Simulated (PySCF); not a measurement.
Zero-point energy (kcal/mol) of eight halogen compounds: PBE-D3(BJ) beside B3LYP-D3(BJ), computed with PySCF for isolated molecules in the bases named; differences from unrounded values. The eight are the first of their class met in an unordered collection, after screening for sound electronic states; none was chosen by its value. Each level has its own optimised geometry.

| molecule | basis | B3LYP-D3(BJ) | PBE-D3(BJ) | difference |
|---|---|---|---|---|
| 5-fluorocyclopenta-1,3-diene (C5H5F), SMILES FC1C=CC=C1 | def2-SVP | 53.32 | ? | ? |
| C4H2ClF, SMILES C#C/C=C(\F)Cl | def2-SVP | 28.09 | 27.21 | -0.88 |
| 1,1-dichlorobuta-1,2-diene (C4H4Cl2), SMILES CC=C=C(Cl)Cl | def2-SVP | 41.39 | 40.27 | -1.12 |
| C5H4F2, SMILES C1(=C(F)C=CC1)F | def2-SVP | 48.32 | 46.95 | -1.36 |
| C3H3ClF2, SMILES C/C(F)=C(\F)Cl | def2-SVP | 34.77 | 33.81 | -0.96 |
| (Z)-2-chloro-3-fluorobut-2-ene (C4H6ClF), SMILES C/C(F)=C(\C)Cl | def2-SVP | 57.05 | ? | ? |
| C3H2F4, SMILES C(F)(F)(C(F)=C)F | def2-SVP | 31.18 | ? | ? |
| 4,4-dichlorobut-1-yne (C₄H₄Cl₂), SMILES C#CCC(Cl)Cl | def2-SVP | 41.88 | 40.60 | -1.28 |

Problem. Fill in the missing entries. (The exact figures need the calculation; the answer reports its results.)

Solution. 
- (Z)-2-chloro-3-fluorobut-2-ene (C4H6ClF), SMILES C/C(F)=C(\C)Cl, PBE-D3(BJ): 55.52
- (Z)-2-chloro-3-fluorobut-2-ene (C4H6ClF), SMILES C/C(F)=C(\C)Cl, difference: -1.54
- 5-fluorocyclopenta-1,3-diene (C5H5F), SMILES FC1C=CC=C1, PBE-D3(BJ): 51.78
- 5-fluorocyclopenta-1,3-diene (C5H5F), SMILES FC1C=CC=C1, difference: -1.54
- C3H2F4, SMILES C(F)(F)(C(F)=C)F, PBE-D3(BJ): 30.18
- C3H2F4, SMILES C(F)(F)(C(F)=C)F, difference: -1.00

PBE-D3(BJ) lies below B3LYP-D3(BJ) in 8 and above it in 0 of the eight; the mean signed difference is -1.21 and the largest -1.54 kcal/mol.
